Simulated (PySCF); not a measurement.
Finite-field polarisability of P⁺ (phosphorus, charge +1)

[Ne] 3s2 3p2, high-spin 3P determinant. Computed with PySCF 2.14 in dyall-acv3z, with scalar relativity by spin-free X2C-1e. Frozen: [Ne]. Energy changes in a uniform field (μhartree):

```csv
axis,F (au),HF,MP2,CCSD,CCSD(T)
x,0.0038,-101.133,-97.533,-97.115,-97.068
x,0.0076,-404.581,-390.195,-388.516,-388.331
y,0.0037,-100.065,-97.430,-96.400,-96.331
y,0.0074,-400.405,-389.873,-385.752,-385.476
```

By symmetry the remaining axis equals y.

**Question.** Derive α along x at CCSD(T) from the two fields.

**Answer.** With ΔE = −αF²/2 − γF⁴/24, α = −(16 ΔE(F) − ΔE(2F))/(6F²) = 13.44 bohr³.

**Question.** And the mean polarisability at each level?

**Answer.** The components xx, yy, zz at CCSD(T) are 13.44, 14.07, 14.07, the third axis being equal by symmetry to one of the two computed. Means: HF 14.41, MP2 13.99, CCSD 13.87, CCSD(T) 13.86 bohr³.
